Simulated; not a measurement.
The gradient vanishes at this geometry of [CH3Te]+ (point group C3v).

```xyz
5

C     -0.2182    -0.0032    -0.0027
Te     1.8809     0.0280     0.0240
H     -0.5337    -0.7832    -0.6962
H     -0.5643    -0.2179     1.0089
H     -0.5649     0.9763    -0.3339
```
Charge +1, spin multiplicity 1.

### Question
A frequency calculation with r2SCANh/def2-TZVP with def2 ECPs, unrestricted follows. What does it show?

### Answer
Minimum. Vibrational wavenumbers (cm⁻¹): 542, 784, 791, 1264, 1402, 1404, 3045, 3148, 3158. At this level the state lies 8.16 kcal/mol above the end found at multiplicity 3. With <S²> = 1.01, this M_S = 0 solution mixes singlet and triplet and is not a pure singlet. Spin–orbit coupling is left out, which matters for heavy atoms.
